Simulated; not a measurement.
Reactions of C$_{2}$H$_{6}$FOY, SMILES `C[O][Y]([CH3])[F]`.

Program: an electronic-structure code. Geometries: PBE0-D4/def2-TZVP. ΔE: electronic, gas phase. CBS: MP2 limit from def2 TZ/QZ plus the TZ coupled-cluster correction, frozen cores. Double bonds are as drawn, so ΔE can hold a change between cis and trans. Functionals use def2-TZVPP. Elements past krypton have def2 core potentials. For Y outer-core shells are correlated without core-valence functions, which leaves a few kJ/mol of doubt a bond. Each species was taken in one conformer, which may not be the lowest.

| reaction | CCSD(T)/CBS(def2) (eV) |
| --- | --- |
| `C[O][Y]([CH3])[F]` + `N[SiH](N)O` → `[CH3][Y]([OH])[F]` + `CO[SiH](N)N` | 0.03 |
| `C[O][Y]([CH3])[F]` + `[OH][Al]([F])[O][SiH3]` → `[CH3][Y]([F])[F]` + `C[O][Al]([OH])[O][SiH3]` | 0.01 |
| `C[O][Y]([CH3])[F]` + `C[SiH](O)[SiH2]O` → `[CH3][Y]([CH3])[F]` + `CO[SiH](O)[SiH2]O` | 1.08 |
| `C[O][Y]([CH3])[F]` + `BNC` → `BN(C)C` + `[CH3][Y]([OH])[F]` | -0.35 |
| `C[O][Y]([CH3])[F]` + `C/N=C\N` → `C/N=C/NC` + `[CH3][Y]([OH])[F]` | ? |

Q: Fill in the missing values. (Best estimate.)

A: The calculation gave: `C[O][Y]([CH3])[F]` + `C/N=C\N` → `C/N=C/NC` + `[CH3][Y]([OH])[F]`: -0.39 eV.

Largest T1 diagnostic: 0.015, for `[CH3][Y]([F])[F]`.

Wall-clock times of runs on species here: PBE0-D4/def2-TZVP vibrational analysis (11 runs), 28 s to 5 min each. They ran on 2 to 4 threads of various AMD EPYC, Arm Neoverse and Intel Xeon processors (where recorded), plus one NVIDIA H100 GPU for one of the runs. Some shared hosts and GPUs; development build.
